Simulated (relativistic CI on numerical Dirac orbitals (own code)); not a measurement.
Radial Dirac CI calculation of Sg41+.

Command:

```sh
python run_levels.py task.json out
```

Input:

```
atom Sg  Z=106  charge=41  electrons=65
nucleus A=269  rms_radius_fm=5.9666
hamiltonian dirac-coulomb  breit=off  qed=on  c_scale=1
orbitals kli  potential=per-configuration
slater_scale 1
correlation none
mixing on
grid step=0.0125 r_max=4.8
scf mixing=0.4 start=green max_iterations=150 tolerance=2e-08 node_fill=0.05
configurations
  [Kr] 4d10 4f14 5s2 5p3
  [Kr] 4d10 4f14 5s 5p4
end
```

Output:

```
SCF 1: [Kr] 4d10 4f14 5s2 5p3
 iter      energy (Ha)   residual   last orbital (Ha)
    1    -39200.631382   1.00e+01    -96.73890
    2    -39690.148259   5.24e+00    -76.81330
    3    -39854.104047   5.50e-01    -59.11055
    4    -39856.874687   3.99e-01    -59.48678
    5    -39857.728129   2.58e-02    -58.22683
    6    -39857.728298   3.82e-03    -58.17884
    7    -39857.729305   6.67e-04    -58.17471
    8    -39857.729421   1.29e-05    -58.17591
    9    -39857.729425   8.31e-06    -58.17594
   10    -39857.729423   9.17e-09    -58.17593
SCF 2: [Kr] 4d10 4f14 5s 5p4
 iter      energy (Ha)   residual   last orbital (Ha)
    1    -39192.256392   1.00e+01    -96.73890
    2    -39681.820075   5.24e+00    -76.77207
    3    -39845.840072   5.48e-01    -59.04546
    4    -39848.546924   3.96e-01    -59.42377
    5    -39849.396569   2.50e-02    -58.16846
    6    -39849.397406   3.87e-03    -58.12153
    7    -39849.398334   6.72e-04    -58.11754
    8    -39849.398428   9.41e-06    -58.11882
    9    -39849.398431   8.74e-06    -58.11885
   10    -39849.398430   7.68e-09    -58.11883
orbital energies (Ha): 4p3/2 -111.2057  4d3/2 -99.0510  4d5/2 -95.5719  4f5/2 -79.7365  4f7/2 -78.7092  5s -68.5617  5p1/2 -65.0050  5p3/2 -58.1759
configuration averages (Ha): Dirac-Coulomb, Breit, QED
  5s2 5p3                     -39857.729423    0.000000   46.109010
  5s 5p4                      -39849.398430    0.000000   46.056349
levels: no., configuration, term, J, E (cm-1), weight
   1 5s2 5p3                2P*  3/2              0.0  0.49
   2 5s2 5p3                4S*  3/2        1450086.4  0.55
   3 5s2 5p3                2D*  5/2        1486905.5  1.00
   4 5s2 5p3                2P*  1/2        1535059.1  1.00
   5 5s 5p4                 4P   5/2        2247411.5  0.70
   6 5s 5p4                 2S   1/2        2361336.0  0.65
   7 5s 5p4                 2P   3/2        2376744.6  0.50
   8 5s2 5p3                2P*  3/2        2994757.3  0.51
   9 5s 5p4                 4P   3/2        3717359.3  0.84
  10 5s 5p4                 2D   5/2        3788173.6  0.70
  11 5s 5p4                 2P   1/2        3858846.4  0.64
  12 5s 5p4                 2D   3/2        3872706.8  0.51
  13 5s 5p4                 4P   1/2        5320839.2  0.38
lowest total energy -39818.402743 Ha
end: converged
```

Against the reference input this run has: Breit term off. The reference run ends at -39754.867466 Ha with Breit and QED terms.
